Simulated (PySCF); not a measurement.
Al2(mu-OH)2(Me)4 (C4H14Al2O2), SMILES [OH][Al]([CH3])[CH3].[OH][Al]([CH3])[CH3] (of the two monomers; the molecule is their bridged dimer), neutral, multiplicity 1. Atoms are numbered in the order given.

```xyz
22

Al     0.0000     0.0000     1.4304
Al     0.0000     0.0000    -1.4304
O     -1.2129     0.1209     0.0000
H     -1.9729     0.7085     0.0000
C      0.0744     1.7208     2.3627
H      0.9155     1.7624     3.0757
H      0.1980     2.5667     1.6659
H     -0.8393     1.9118     2.9523
C     -0.0744    -1.7208     2.3627
H      0.8393    -1.9118     2.9523
H     -0.9155    -1.7624     3.0757
H     -0.1980    -2.5667     1.6659
O      1.2129    -0.1209     0.0000
H      1.9729    -0.7085     0.0000
C      0.0744     1.7208    -2.3627
H      0.9155     1.7624    -3.0757
H     -0.8393     1.9118    -2.9523
H      0.1980     2.5667    -1.6659
C     -0.0744    -1.7208    -2.3627
H      0.8393    -1.9118    -2.9523
H     -0.1980    -2.5667    -1.6659
H     -0.9155    -1.7624    -3.0757
```

Coordinates come from a PBE0-D3(BJ)/def2-SVP optimisation. The isomer is the one that the SMILES or the coordinates give; other isomers of the formula were not compared. Other conformers were not sampled.

Method: HF/def2-SVP (PySCF).

Isolated molecule, no solvent.

Task: Estimate the frontier levels, gap, dipole moment and polarisability. (An estimate is asked for; the answer gives what the named calculation found.)

Result: 
The highest occupied level is -10.33 eV, the lowest empty level is 3.38 eV and the orbital gap is 13.71 eV. The dipole moment is 0.00 D. The quadrupole, principal values (traceless, Buckingham form, about the centre of nuclear charge) is -10.82, -8.80, 19.62 D·Å. The mean static polarisability is 82.6 bohr³ (12.24 Å³) and the polarisability, principal values is 72.7, 86.9, 88.1 bohr³.
